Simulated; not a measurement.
Ionisation ladder of vanadium, from V I to V XI. Each ion is in the ground configuration listed by NIST, and IE = E(next ion) - E(this ion). All-electron calculation, non-relativistic Kohn-Sham, TPSS, spin-unpolarised, spherical densities, point nucleus; meta-GGA in the generalised Kohn-Sham scheme. Program: a radial shooting solver on a logarithmic mesh with Libxc functionals.

V I: configuration [Ar] 3d3 4s2; E (hartree) -943.82710; IE, Delta-SCF (eV) 6.693; -e(HOMO) (eV) 4.655; HOMO 4s; <r> HOMO (bohr) 3.38; IE, NIST (eV) 6.746; kind exp.; error (eV) -0.053
V II: configuration [Ar] 3d4; E (hartree) -943.58113; IE, Delta-SCF (eV) 14.683; -e(HOMO) (eV) 8.784; HOMO 3d; <r> HOMO (bohr) 1.54; IE, NIST (eV) 14.63; kind exp.; error (eV) +0.049
V III: configuration [Ar] 3d3; E (hartree) -943.04154; IE, Delta-SCF (eV) 28.844; -e(HOMO) (eV) 21.221; HOMO 3d; <r> HOMO (bohr) 1.31; IE, NIST (eV) 29.311; kind exp.; error (eV) -0.467
V IV: configuration [Ar] 3d2; E (hartree) -941.98155; IE, Delta-SCF (eV) 45.876; -e(HOMO) (eV) 36.937; HOMO 3d; <r> HOMO (bohr) 1.17; IE, NIST (eV) 46.709; kind exp.; error (eV) -0.833
V V: configuration [Ar] 3d1; E (hartree) -940.29563; IE, Delta-SCF (eV) 65.241; -e(HOMO) (eV) 55.200; HOMO 3d; <r> HOMO (bohr) 1.08; IE, NIST (eV) 65.282; kind exp.; error (eV) -0.041
V VI: configuration [Ar]; E (hartree) -937.89808; IE, Delta-SCF (eV) 128.97; -e(HOMO) (eV) 117.62; HOMO 3p; <r> HOMO (bohr) 0.945; IE, NIST (eV) 128.13; kind exp.; error (eV) +0.8
V VII: configuration [Ne] 3s2 3p5; E (hartree) -933.15845; IE, Delta-SCF (eV) 152.32; -e(HOMO) (eV) 140.49; HOMO 3p; <r> HOMO (bohr) 0.919; IE, NIST (eV) 150.7; kind semi-emp.; error (eV) +1.6
V VIII: configuration [Ne] 3s2 3p4; E (hartree) -927.56097; IE, Delta-SCF (eV) 176.55; -e(HOMO) (eV) 164.29; HOMO 3p; <r> HOMO (bohr) 0.895; IE, NIST (eV) 173.6; kind semi-emp.; error (eV) +3.0
V IX: configuration [Ne] 3s2 3p3; E (hartree) -921.07271; IE, Delta-SCF (eV) 201.61; -e(HOMO) (eV) 188.95; HOMO 3p; <r> HOMO (bohr) 0.873; IE, NIST (eV) 206.0; kind semi-emp.; error (eV) -4.4
V X: configuration [Ne] 3s2 3p2; E (hartree) -913.66368; IE, Delta-SCF (eV) 227.38; -e(HOMO) (eV) 214.39; HOMO 3p; <r> HOMO (bohr) 0.853; IE, NIST (eV) 230.5; kind semi-emp.; error (eV) -3.1
V XI: configuration [Ne] 3s2 3p1; E (hartree) -905.30776; IE, Delta-SCF (eV) 253.69; -e(HOMO) (eV) 240.46; HOMO 3p; <r> HOMO (bohr) 0.833; IE, NIST (eV) 254.8; kind semi-emp.; error (eV) -1.1

Reference values: NIST Atomic Spectra Database (exp. = measured, semi-emp. = semi-empirical, theory = theoretical value adopted there). Errors are taken from the NIST values before rounding. The ionisation energy per charge of the ion left behind rises most, in proportion, at V VI ([Ar]), from 13.048 to 21.495 eV. Against the entries that are not theoretical the mean signed error is -0.4 % and the largest -2.1 %. Spin polarisation and multiplet splitting are left out, so open shells lie too high by an amount that depends on their filling.

Beside tabulated values, note that spin-unpolarised runs miss the spin-polarisation part of the exchange energy of open shells.

Timing: 12 timed runs behind this took 0.07 to 5.4 s of wall time each (median 0.09 s), on one thread (processor not recorded).
